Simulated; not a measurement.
Problem. Calculated with a radial shooting solver on a logarithmic mesh with Libxc functionals: scalar-relativistic Kohn-Sham, LDA (Slater exchange, Perdew-Wang correlation), spin-polarised, spherical densities, finite nucleus; open shells are filled with parallel spins first (spin-orbit coupling, left out, can overturn this in heavy ions); Fermi nuclear charge, rms radius of each element as measured or else 0.836 A^(1/3) + 0.57 fm. Response by self-consistent Sternheimer equations with the Hartree and adiabatic LDA kernel, the relativistic mass of each level held fixed and spin-orbit coupling left out. For heavy and open-shell atoms this level of theory can miss by tens of per cent. Estimate the static dipole polarisabilities of Cm ([Rn] 5f7 6d1 7s2) and Cm3+ ([Rn] 5f7) and the C6 coefficients of the three pairs.

Solution. alpha = 127.2 and 8.450 bohr^3; C6 = 1908 (Cm-Cm), 252.9 (Cm-Cm3+), 61.11 (Cm3+-Cm3+) hartree bohr^6.

Of two timed runs behind this, the shorter took 4.1 s of wall time and the longer 4.8 s, on one thread (processor not recorded).
